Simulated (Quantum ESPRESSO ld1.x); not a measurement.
Md57+, configuration [Kr] 4d8 (the NIST ground configuration). Method: Dirac Kohn-Sham, relativistic LDA (MacDonald-Vosko exchange, VWN5 correlation), spin-unpolarised, spherical densities, point nucleus; open shells fill j = l - 1/2 first; computed with ld1.x of Quantum ESPRESSO 7.5.

Radial electron density D(r) = 4 pi r^2 rho(r):

| r (bohr) | D(r) (e/bohr) |
|---|---|
| 0.001054 | 41.65 |
| 0.001362 | 55.30 |
| 0.001745 | 71.52 |
| 0.002254 | 91.15 |
| 0.002888 | 112.1 |
| 0.003731 | 133.7 |
| 0.004781 | 151.6 |
| 0.006176 | 163.3 |
| 0.007914 | 165.1 |
| 0.01022 | 157.4 |
| 0.0131 | 146.6 |
| 0.01679 | 143.3 |
| 0.02169 | 157.1 |
| 0.02779 | 182.8 |
| 0.0359 | 199.3 |
| 0.046 | 187.4 |
| 0.05942 | 163.8 |
| 0.07614 | 167.9 |
| 0.09836 | 187.9 |
| 0.126 | 161.0 |
| 0.1628 | 98.23 |
| 0.2086 | 81.34 |
| 0.2695 | 84.54 |
| 0.3454 | 49.42 |
| 0.4426 | 12.63 |
| 0.5717 | 1.097 |
| 0.7326 | 0.03026 |
| 0.9464 | 0.0001527 |

D(r) has 4 maxima, at r = 0.00731, 0.0368, 0.0999, 0.249 bohr, and minima at 0.0157, 0.0654, 0.197 bohr, inside which lie 2.12, 10.89, 29.24 electrons.

Cost: the calculation behind this took 0.89 s of wall time on one thread of Intel Xeon at 2.6 GHz. The host was shared with other jobs.
